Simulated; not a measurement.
A nudged elastic band was laid between two geometries of FH6NOSi + H2O (13 atoms, charge 0, multiplicity 1).

Computed with RKS B3LYP-D4/6-31G.

```
movable images  : 9
climbing image  : yes
spring          : 5.0 eV/Å²
optimiser       : quadratic models (default)
start path      : through a guess of the saddle point
force threshold : 0.05 eV/Å
iteration limit : 19
end points      : relaxed
```

Image 0:

```xyz
13
Properties=species:S:1:pos:R:3
Si 0.448 0.774 -0.857
F -0.197 -0.864 -0.975
H 1.519 0.881 0.194
H -0.358 1.959 -1.273
O 1.348 0.668 -2.357
H -0.706 -0.123 1.383
N -0.907 0.746 0.855
H -0.299 -1.846 0.437
O -0.367 -1.880 1.422
H 1.887 -0.109 -2.581
H -0.777 1.577 1.430
H -1.868 0.712 0.516
H 0.278 -2.495 1.807
```

Image 10:

```xyz
13
Properties=species:S:1:pos:R:3
Si 0.252 1.365 -0.722
F 1.571 -1.771 -0.508
H 1.544 1.765 -0.069
H -0.403 2.489 -1.458
O 0.347 0.072 -1.816
H -0.597 -0.658 0.928
N -0.793 0.922 0.722
H 0.797 -1.861 0.187
O -0.298 -1.651 0.978
H 0.863 -0.740 -1.551
H -0.478 1.297 1.615
H -1.795 1.066 0.611
H -1.011 -2.297 1.082
```

Which bonds break or form, and what moves?

Bonds broken: Si1–F2, H6–N7, H8–O9. Bonds formed: H6–O9. FH6NOSi + H2O becomes FH + H2O + H5NOSi.

Give the energies along the band, and the barrier.

It converged. The highest image is number 6 of 0 to 10, 12.8 kcal/mol above the first end and 6.5 kcal/mol above the last; the last end lies 6.3 kcal/mol above the first. A vibrational analysis at the climbing image gives one clearly imaginary mode, 168i cm⁻¹: a first-order saddle point. The orbitals stay closed-shell, which can raise the energy where a bond breaks towards radicals; this wasn't checked here. Limits of this set-up: no polarisation functions.

| image | path coordinate (Å) | energy (kcal/mol) | Si1–F2 (Å) | H6–N7 (Å) | H8–O9 (Å) |
| --- | --- | --- | --- | --- | --- |
| 0 | 0.00 | 0.0 | 1.76 | 1.04 | 0.99 |
| 1 | 0.61 | 0.8 | 1.78 | 1.04 | 0.99 |
| 2 | 1.23 | 2.5 | 1.80 | 1.04 | 0.99 |
| 3 | 1.84 | 3.8 | 1.83 | 1.05 | 1.00 |
| 4 | 2.46 | 4.6 | 1.85 | 1.05 | 1.00 |
| 5 | 3.07 | 7.3 | 1.96 | 1.07 | 1.01 |
| 6 | 3.68 | 12.8 | 2.47 | 1.11 | 1.07 |
| 7 | 4.45 | 8.7 | 3.04 | 1.50 | 1.31 |
| 8 | 5.21 | 6.5 | 3.44 | 1.57 | 1.36 |
| 9 | 5.97 | 6.4 | 3.46 | 1.59 | 1.36 |
| 10 | 6.73 | 6.3 | 3.41 | 1.61 | 1.37 |

What is the geometry of the highest image?


```xyz
13
Properties=species:S:1:pos:R:3:forces:R:3
Si 0.576 1.165 -0.643 0.02 -0.01 0.03
F 1.137 -1.241 -0.594 -0.01 0.00 0.02
H 1.804 1.152 0.200 0.00 0.02 0.00
H 0.166 2.593 -0.884 -0.01 -0.01 0.00
O 0.347 0.417 -2.160 -0.02 -0.01 -0.05
H -0.730 -0.360 0.947 -0.01 0.01 0.01
N -0.877 0.660 0.525 0.01 0.00 -0.01
H 0.333 -1.764 0.363 -0.01 -0.01 0.01
O -0.409 -1.755 1.127 -0.01 0.00 -0.03
H 0.627 -0.536 -2.025 0.02 0.02 0.00
H -1.006 1.341 1.276 0.01 -0.01 0.01
H -1.733 0.632 -0.036 -0.01 0.00 0.01
H -0.234 -2.304 1.904 0.01 0.00 0.00
```

What are the harmonic wavenumbers there?

168i, 26, 143, 189, 247, 350, 365, 401, 492, 584, 606, 675, 689, 832, 851, 916, 948, 1019, 1033, 1123, 1211, 1545, 1644, 1716, 1803, 2066, 2153, 2229, 2436, 3284, 3464, 3557, 3804 cm⁻¹.

The band took 16 iterations and of the order of 15 core-minutes.

Time of the run: 15 min on 1 thread of Intel(R) Xeon(R) Platinum 8259CL CPU @ 2.50GHz (Skylake/Cascade Lake) (shared host), peak memory 0.17 GiB.
